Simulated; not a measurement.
Effect of the nuclear size on neutral nobelium, [Rn] 5f14 7s2. All-electron calculation, Dirac Kohn-Sham, BLYP, spin-unpolarised, spherical densities, finite nucleus; Fermi nuclear charge, rms radius 5.9 fm. Program: a radial shooting solver on a logarithmic mesh with Libxc functionals. The rms radius is varied about that value; shifts are against it.

rms radius (fm),total energy shift (eV),density at nucleus (e/bohr^3),1s1/2 shift (meV),2s1/2 shift (meV),5p1/2 shift (meV),6s1/2 shift (meV),6p1/2 shift (meV),7s1/2 shift (meV),7p1/2 (empty) shift (meV)
4.8784,-314,1.665e+07,-117000,-22200,-41.6,-77.3,-1.75,-3.11,1.76
5.6924,-65.0,1.488e+07,-24300,-4580,-8.62,-15.9,-0.368,-0.642,0.363
5.8989,0,1.45e+07,0.000,0.000,0.000,0.000,0.000,0.000,0.000
6.1526,80.7,1.406e+07,30100,5680,10.7,19.8,0.462,0.796,-0.450
6.9607,344,1.285e+07,128000,24200,45.9,84.2,2.00,3.39,-1.92

Slopes of the eigenvalues against <r^2> in GHz/fm^2, as finite differences over the two radii next to the reference (eigenvalue slopes, not the field-shift constants of lines): 1s1/2 2410000, 2s1/2 455000, 5p1/2 858, 6s1/2 1590, 6p1/2 36.8, 7s1/2 63.8, 7p1/2 (empty) -36.0.

Time and hardware: 5 timed runs behind this took 0.24 to 0.25 s of wall time each (median 0.25 s), on one thread (processor not recorded).
